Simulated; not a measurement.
Reactions of `[Cl][GeH2][Br]`.

Gas-phase electronic energies from the program, PBE0-D4/def2-TZVP geometries. CBS: MP2 limit from def2 TZ/QZ plus the TZ coupled-cluster correction, frozen cores. This one scheme is used for every species, atoms too. DFT in def2-TZVPP. Open shells (•) are unrestricted, without spin–orbit coupling. Spin–orbit coupling would lower the free atoms: a little for Cl; clearly for Br, Ge. Bonds to Br, Ge are less sure, by a few kJ/mol each and by 10 to 20 or more in all where they break to atoms, as the def2 sets lack core-valence functions. Scalar relativity is left out up to krypton. Each species was taken in one conformer, which may not be the lowest.

| reaction | PBE-D4 (kcal/mol) | ωB97X-V (kcal/mol) | MP2/CBS(def2) (kcal/mol) | ωB97M-V (kcal/mol) |
| --- | --- | --- | --- | --- |
| `[Cl][GeH2][Br]` → `ClBr` + `[GeH2]` | 103.7 | 109.5 | 114.9 | 105.9 |
| `[Cl][GeH2][Br]` → Br• + Cl• + Ge• + 2 H• | 305.4 | 308.0 | 312.7 | 302.9 |
| `[Cl][GeH2][Br]` + `OC(F)(F)F` → `FC(F)(F)[O][GeH2][Cl]` + HBr | 11.8 | 9.9 | 11.4 | 10.4 |
| `[Cl][GeH2][Br]` + H₂S → `[SH][GeH2][Cl]` + HBr | 6.5 | 7.7 | 7.4 | 7.6 |
| `[Cl][GeH2][Br]` + H₂O → `[OH][GeH2][Br]` + HCl | 9.8 | 8.8 | 10.3 | 9.4 |
| `[Cl][GeH2][Br]` → HCl + `[GeH][Br]` | 40.6 | 45.9 | 46.9 | 42.1 |
| `[Cl][GeH2][Br]` → `[Cl][Ge][Br]` + H₂ | 10.0 | 18.5 | 15.5 | 13.9 |
| `[Cl][GeH2][Br]` + H₂ → `[GeH3][Br]` + HCl | 12.9 | 12.1 | 14.3 | 12.4 |
| `[Cl][GeH2][Br]` + NH₃ → `[NH2][GeH2][Cl]` + HBr | 15.8 | 14.9 | 15.7 | 15.3 |

Question: Give the CCSD(T)/CBS values in the same order. (Best estimate.)

Answer: Computed: 107.5, 308.3, 10.5, 7.3, 9.6, 42.8, 14.5, 12.2, 15.0 kcal/mol.

Largest T1 diagnostic: 0.012, for `[GeH2]`.

Wall-clock times of runs on species here (2 to 9 atoms): PBE-D4/def2-TZVPP single point (17 runs), 0.1 to 2.1 s each on 2 to 4 threads, plus one NVIDIA H100 GPU for one of the runs; PBE0-D4/def2-TZVP vibrational analysis (16 runs), 0.15 to 70 s each on 2 to 4 threads. They ran on various AMD EPYC and Arm Neoverse processors (where recorded). Some hosts and some GPUs were shared with other jobs. The program was a development build.
